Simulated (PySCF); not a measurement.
Gas-phase reaction: 2 Ga(CH3)3.NH3 + 2 C3H4 (allene) ⇌ 2 GaH3 + 3 C4H8 (1-butene) + 2 NH

Energies from PySCF, thermal terms from the rigid-rotor harmonic-oscillator model, ideal gas at 1 bar. † marks an energy on the PBE0/def2-TZVP geometry and frequencies; other levels use their own. MP2 freezes the core. 6-31G* has spherical d functions here. Open shells (unrestricted): NH (multiplicity 3); the rest are closed-shell singlets. B3LYP is the form with VWN-RPA correlation. Ga: all electrons, no relativistic terms. Adducts (Ga(CH3)3.NH3) have no counterpoise correction, and HF, PBE, BLYP, B3LYP and PBE0 lack dispersion. GaH3: computed as isolated molecules; such fragments, hydroxides, amides, oligomers or adducts are transient or little studied in the gas. MP2 isn't extrapolated to the basis-set limit.

```csv
level,"ΔH°(298 K), kJ"
B3LYP/6-31G*,775
B3LYP/def2-TZVP†,(withheld)
HF/def2-TZVP†,(withheld)
M06-2X/def2-TZVP†,917
MP2/def2-SVP†,829
MP2/def2-TZVPP†,941
PBE/def2-SVP,(withheld)
PBE/def2-TZVP†,(withheld)
PBE0/def2-TZVP,847
r2SCAN/def2-TZVP†,869
ωB97X-V/def2-TZVP†,851
```

What belongs in the gaps?


- B3LYP/def2-TZVP†, ΔH°(298 K), kJ: 826
- HF/def2-TZVP†, ΔH°(298 K), kJ: 432
- PBE/def2-SVP, ΔH°(298 K), kJ: 886
- PBE/def2-TZVP†, ΔH°(298 K), kJ: 900
